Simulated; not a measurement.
Ideal-gas functions of CH₄F₂Si (`FC[SiH2]F`) at 400 K and 1 bar, from a frequency run at PBE0-D4/def2-TZVP.

Molar mass 82.12 g/mol, point group C1 (symmetry number 1), electronic degeneracy 1, moments of inertia 43.502, 148.391, 170.412 u Å². Harmonic wavenumbers (cm⁻¹, unscaled): 90, 184, 286, 568, 660, 733, 790, 870, 936, 957, 1076, 1249, 1321, 1453, 2235, 2258, 3031, 3084.

Use S(trans) = R[1.5 ln M + 2.5 ln T − 1.1517]; rotational temperatures θ = 24.2544 K / I; S(rot) = R[ln(√π/σ · √(T³/θAθBθC)) + 1.5]; for each mode x = 1.438777 ν̃/T, S = R[x/(eˣ − 1) − ln(1 − e⁻ˣ)] and H = RT x/(eˣ − 1); 1 cm⁻¹ = 0.0119627 kJ/mol; R = 8.31446 J/(mol·K).

Task: By hand: the entropy, in J/(mol·K).

Result: Translation 169.9. Rotation: θ = 0.5575, 0.1634, 0.1423 K, giving 110.0. Vibration, mode by mode: 17.73, 11.90, 8.44, 3.68, 2.84, 2.31, 1.96, 1.56, 1.29, 1.22, 0.86, 0.52, 0.42, 0.28, 0.02, 0.02, 0.00, 0.00, in all 55.0. Electronic 0.0. Sum 334.9 J/(mol·K).

Task: By hand: H − E and G − E in kJ/mol, counted from the electronic energy.

Result: Zero-point energy ½ × 21781 × 0.0119627 = 130.3; thermal vibration 12.1; translation, rotation and pV give 4 RT = 13.3. H − E = 155.7 kJ/mol, and G − E = 155.7 − 400 × 334.9/1000 = 21.7 kJ/mol.

Vibration gives 16 % of the entropy, 17.7 J/(mol·K) of it from the mode under 150 cm⁻¹: soft modes count most, and the harmonic formula is weakest for them. The sum counts one conformer and one mirror image; others add a mixing term.

Wall-clock times of runs on this molecule (8 atoms): PBE0-D4/def2-TZVP relaxation, 22 s; PBE0-D4/def2-TZVP vibrational analysis, 1.7 min. They ran on 2 threads of Arm Neoverse V1. The hosts were shared, so the times are rough. The program was a development build.
